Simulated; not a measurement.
Complexes of Mn with 4 d electrons: gap (eV) at several levels, gas phase, relaxed structures. HOMO and LUMO are taken over both spins. Singlets are spin-restricted. Levels of anions in sets without diffuse functions are rough. Names give formal oxidation states. The structures are stationary points that may keep the symmetry of their start. Remarks come from the PBE and PBE0 runs and from stability tests at other levels; not every state was tested. A HOMO above zero means that the electron is unbound at that level and held by the basis, or that self-interaction error raises the level; the energy of removing that electron tells which.

```tsv
species	state	geometry	PBE-D4/def2-SVP	PBE-D4/def2-TZVP	r2SCAN-D4/def2-TZVP	PBE0-D4/def2-SVP	PBE0-D4/def2-TZVP	remarks
MnCl tetraethynylporphyrin (C28H12ClMnN4)	quintet	PBE-D4/def2-SVP	0.75	0.79	0.99	2.44	2.45	–
cis-[MnF2(acac)2]- (C10H14F2MnO4⁻)	quintet	PBE-D4/def2-SVP	1.35	1.29	1.72	4.48	4.47	HOMO above zero at PBE or PBE0
cis-[Mn(NCS)2(H2O)4]+ (C2H8MnN2O4S2⁺)	triplet	PBE-D4/def2-SVP	0.43	0.41	0.96	3.32	3.34	quintet lower at PBE, quintet 1.25 eV lower at PBE0-D4/def2-TZVP (not tabulated), spin-contaminated (⟨S²⟩ up to 2.13)
MnCl naphthalocyanine (C48H24ClMnN8)	quintet	PBE-D4/def2-SVP	0.82	0.80	0.95	1.83	1.78	–
mer-MnCl3(THF)3 (C12H24Cl3MnO3)	quintet	PBE-D4/def2-SVP	1.24	1.21	1.49	3.43	3.57	spin-contaminated (⟨S²⟩ up to 6.12)
[Mn(C5H4Me)2]+ (C12H14Mn⁺)	triplet	PBE-D4/def2-SVP	0.84	0.79	1.56	4.51	4.38	–
fac-MnBr3(THF)3 (C12H24Br3MnO3)	quintet	r2SCAN-D4/def2-SVP	0.35	0.37	0.54	2.07	2.15	spin-contaminated (⟨S²⟩ up to 6.28)
Mn(S2CMe)3 (C6H9MnS6)	quintet	PBE-D4/def2-SVP	0.41	0.44	0.60	2.16	2.21	triplet lower at PBE, spin-contaminated (⟨S²⟩ up to 6.19)
MnF3	quintet	r2SCAN-D4/def2-TZVP	1.29	1.32	1.99	4.80	4.95	–
```

Time and hardware: 96 timed runs behind this (inputs of 4 to 82 atoms) needed 1.1 s to 4.8 min of wall time each (median 9 s), on 2 to 11 threads of various AMD EPYC, Arm Neoverse and Intel Xeon processors, plus one NVIDIA H100 GPU for 74 of the runs. The hosts and some GPUs were shared, so the times are rough. The program was a development build.
